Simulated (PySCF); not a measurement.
Compound: dichloromethylborane, CH3BCl2.
InChI=1S/CH3BCl2/c1-2(3)4/h1H3

Level of theory: MP2 and CCSD/aug-cc-pVDZ in PySCF, restricted Hartree–Fock reference, 12 core orbitals frozen, non-relativistic, gas phase, PBE0-D3(BJ)/def2-SVP geometry.

E(HF) = -983.41564 Eh.

(1) How large is the problem?

(2) What are the MP2 and CCSD correlation energies?

(3) What is the T1 diagnostic?

(4) How does correlation change the dipole moment?

## Answers

(1) 127 basis functions and 48 electrons; 12 orbitals frozen, which leaves o = 12 correlated occupied and v = 103 virtual orbitals. That is o·v = 1236 singles and o·v(o·v + 1)/2 = 764466 distinct closed-shell doubles amplitudes before symmetry; the costliest CCSD step grows as o²v⁴ = 1.6 × 10^10.

(2) MP2 -0.5263 Eh and CCSD -0.5690 Eh, which gives totals of -983.94196 and -983.98467 Eh. That is 0.645 eV for each correlated electron at CCSD (1494 kJ/mol in all, 0.058 % of the total energy); MP2 gives 92.5 % of the CCSD value.

(3) 0.0116, below the customary warning level of 0.02. It is the norm of the spatial-orbital singles amplitudes over the root of the number of correlated electrons, so the norm is 0.057.

(4) HF gives 1.66 D and CCSD (unrelaxed density) 1.42 D, a change of -0.24 D.

No triples correction and no basis-set extrapolation were made.

The job also held the EOM ionisation roots. Time: 67 s wall. Hardware: one thread of an Arm Neoverse V2 (shared host).
